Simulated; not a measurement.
**One elementary step**

Start structure (SiNH₉O₂, closed shell), relaxed at PBE0-D4/def2-TZVP:

```json
{"atom": "Si1", "x (Å)": "-0.7948", "y (Å)": "-0.4418", "z (Å)": "-0.9729"}
{"atom": "H2", "x (Å)": "0.4399", "y (Å)": "-1.0916", "z (Å)": "-0.4295"}
{"atom": "H3", "x (Å)": "-0.5937", "y (Å)": "0.3603", "z (Å)": "-2.1959"}
{"atom": "H4", "x (Å)": "-1.6261", "y (Å)": "0.1528", "z (Å)": "0.1080"}
{"atom": "O5", "x (Å)": "-1.7010", "y (Å)": "-1.6997", "z (Å)": "-1.6017"}
{"atom": "H6", "x (Å)": "0.8609", "y (Å)": "1.3060", "z (Å)": "0.7916"}
{"atom": "N7", "x (Å)": "0.5608", "y (Å)": "1.4921", "z (Å)": "-0.1624"}
{"atom": "H8", "x (Å)": "1.0755", "y (Å)": "-0.8373", "z (Å)": "1.3683"}
{"atom": "O9", "x (Å)": "1.4113", "y (Å)": "-0.2813", "z (Å)": "2.0817"}
{"atom": "H10", "x (Å)": "-2.0432", "y (Å)": "-2.3418", "z (Å)": "-0.9795"}
{"atom": "H11", "x (Å)": "1.3897", "y (Å)": "1.6532", "z (Å)": "-0.7219"}
{"atom": "H12", "x (Å)": "0.0161", "y (Å)": "2.3456", "z (Å)": "-0.1693"}
{"atom": "H13", "x (Å)": "1.0043", "y (Å)": "-0.6165", "z (Å)": "2.8833"}
```

The step: SiH₄O ([OH][SiH3]) + H₂O + NH₃ → SiNH₅O ([NH2][SiH2][OH]) + H₂O + H₂; bonds formed: Si1–N7, H2–H8, H6–O9; bonds broken: Si1–H2, H6–N7, H8–O9. Program: an electronic-structure code. Basis: def2-TZVPP and def2-QZVPP. Cores are frozen in the correlated methods. Extrapolation: Hartree–Fock as exp(−7.88 √X), correlation as X^−2.97. Energies below are by CCSD(T) at an estimated basis limit (MP2 extrapolated from triple and quadruple zeta, plus CCSD(T) − MP2 in triple zeta).

Question: What are the electronic barrier and the energy of the step, from the start structure to the end structure? (Judge from chemistry; the value comes from the calculation.)

Answer: The calculation gives: Barrier 149.4 kJ/mol; step energy -52.3 kJ/mol (downhill); reverse barrier, their difference, 201.6 kJ/mol. Barrier and step energy count from the start structure, the reverse barrier from the end structure.

The saddle point: One imaginary mode of 1364i cm⁻¹.
```csv
pair,start (Å),saddle (Å),end (Å)
Si1–N7,2.50,1.85,1.74
H2–H8,1.92,1.00,0.75
H6–O9,2.12,1.28,0.98
Si1–H2,1.50,1.95,4.64
H6–N7,1.02,1.22,1.98
H8–O9,0.96,1.23,2.65
```

Zero-point energy (harmonic, PBE0-D4): ZPE is 265.1 kJ/mol at the start and 254.1 kJ/mol at the saddle, so the barrier goes from 149.4 to 138.4 kJ/mol.

No T1 diagnostic of these runs exceeds 0.012.

Labels in which every atom is bracketed show which atoms are joined, not bond orders.

For scale, one of the runs: CCSD(T)/def2-TZVPP, 261 basis functions, launched by `dft run in.yaml --threads 8 --pin off --events-out ev --progress --plain --max-ram 19148MiB`. The run took 100 s on 8 CPU threads of an Arm Neoverse V1 (shared host), with 6.4 GiB of host memory at its peak.
